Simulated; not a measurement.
Values are calculated unless marked as measured or tabulated.
All-electron atom: the actinium anion Ac- in [Rn] 6d2 7s2.

Code: a radial shooting solver on a logarithmic mesh with Libxc functionals. Model: scalar-relativistic Kohn-Sham, PBE, spin-unpolarised, spherical densities, finite nucleus; Fermi nuclear charge, rms radius 5.6697 fm; hard spherical wall at 15 bohr.

Energy parts (hartree):
part                       energy
total                 -25691.4720
kinetic                29790.4868
electron-nucleus      -64687.9885
Hartree                 9650.7905
exchange-correlation    -444.7607

Orbitals (lengths in bohr, moments of r in powers of bohr):
| orbital | occ. | eigenvalue (hartree) | <r^4> | <r^2> |
|---|---|---|---|---|
| 1s | 2 | -3931.616 | 2.334e-07 | 0.0002873 |
| 2s | 2 | -725.7528 | 0.00003248 | 0.004311 |
| 2p | 6 | -609.8108 | 0.00002864 | 0.003791 |
| 3s | 2 | -180.8572 | 0.001149 | 0.02761 |
| 3p | 6 | -148.3673 | 0.001339 | 0.02926 |
| 3d | 10 | -118.6386 | 0.001031 | 0.02431 |
| 4s | 2 | -44.80152 | 0.02373 | 0.1287 |
| 4p | 6 | -34.16861 | 0.03252 | 0.1492 |
| 4d | 10 | -22.94724 | 0.04156 | 0.1639 |
| 4f | 14 | -10.87513 | 0.05184 | 0.1688 |
| 5s | 2 | -9.46585 | 0.4575 | 0.5702 |
| 5p | 6 | -6.25761 | 0.7580 | 0.7265 |
| 5d | 10 | -2.76580 | 1.686 | 1.049 |
| 6s | 2 | -1.30981 | 11.84 | 2.867 |
| 6p | 6 | -0.56203 | 29.74 | 4.428 |
| 7s | 2 | 0.00345 | 1225 | 27.23 |
| 6d | 2 | 0.07393 | 1487 | 26.01 |
| 7p | 0 | 0.07488 | 5447 | 62.62 |
| 7d | 0 | 0.13359 | 11140 | 92.33 |

The highest occupied level is 6d at 2.012 eV. Summed over all electrons, <r^2> = 160.4 bohr^2, which gives a Langevin (diamagnetic) susceptibility term of -127 x 10^-6 cm^3/mol. The density falls to 0.001 e/bohr^3 at r = 6.00 bohr. The electron density at the nucleus is 5.31e+06 e/bohr^3 (large components only).

Timing: the calculation behind this needed 0.18 s of wall time on one thread (processor not recorded).
